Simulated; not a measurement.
Coupled-cluster run, CH₃BF₂Se, SMILES `C[Se]B(F)F`.

```yaml
crystal:
  periodic: [false, false, false]
  atoms:
    - {symbol: C, position_ang: [-0.945572, -0.383427, 0.808775]}
    - {symbol: Se, position_ang: [-0.630696, 1.021872, -0.509536]}
    - {symbol: B, position_ang: [1.155809, 0.510248, -1.036771]}
    - {symbol: F, position_ang: [1.772835, -0.533238, -0.511609]}
    - {symbol: F, position_ang: [1.797284, 1.213010, -1.950368]}
    - {symbol: H, position_ang: [-1.954679, -0.228632, 1.185175]}
    - {symbol: H, position_ang: [-0.229931, -0.297447, 1.622144]}
    - {symbol: H, position_ang: [-0.872852, -1.359387, 0.336291]}
basis:
  gaussian: {orbitals: def2-TZVPP}
correlation: {method: ccsd_t}
output: {orbitals: {seedname: orbitals}}
```

```sh
$ dft run in.yaml --threads 4 --pin off --events-out ev --progress --plain --max-ram 10444MiB
```

The program prints (abridged):

```
Functional definition: HF
1364 factors; integrals over basis functions are off by at most 1.0e-3 eV
mean field evaluation 1: about -72468.7949 eV, gradient 3.7e1 eV
mean field evaluation 2: about -72468.9773 eV, gradient 3.7e1 eV
mean field evaluation 4: about -72471.6719 eV, gradient 3.1e0 eV
mean field evaluation 8: about -72471.7141 eV, gradient 1.7e-1 eV
mean field -72471.71422140 eV, -2663.2863745442 hartree, gradient 2.6e-6 eV, S^2 0.000000; 0 other end points of the search recorded, 0 dependent functions left out
13 core orbitals not correlated: weight in the atoms' cores, before any rotation towards them, 1.000 or more for the frozen orbitals, at most 0.000 for the correlated occupied ones
reference -72471.71422140 eV, -2663.2863745442 hartree; 20, 20 occupied and 181, 181 virtual orbitals, 1364 factors
second order -28.24079919 eV of doubles, -0.00000000 eV of singles
cycle   1  -28.02989395 eV  change    2.1e-1 eV  update   1.1e-1
cycle   2  -28.63912362 eV  change   -6.1e-1 eV  update   3.1e-2
cycle   3  -28.76289306 eV  change   -1.2e-1 eV  update   1.6e-2
cycle   4  -28.74519855 eV  change    1.8e-2 eV  update   3.9e-3
cycle   5  -28.74292083 eV  change    2.3e-3 eV  update   1.6e-3
cycle   6  -28.74389813 eV  change   -9.8e-4 eV  update   5.5e-4
cycle   7  -28.74358059 eV  change    3.2e-4 eV  update   2.0e-4
cycle   8  -28.74344311 eV  change    1.4e-4 eV  update   7.7e-5
cycle   9  -28.74348226 eV  change   -3.9e-5 eV  update   3.3e-5
perturbative correction -0.99631049 eV, -0.0366137351 hartree
Total energy: -72501.45401415 eV, -2664.3792917694 hartree
```

It took 2.2 min on 4 threads of an Arm Neoverse V1 on a shared host, with 3.4 GiB of host memory at the peak.

Correlation energy per correlated electron: -0.743 eV. T1 diagnostic: 0.0113.
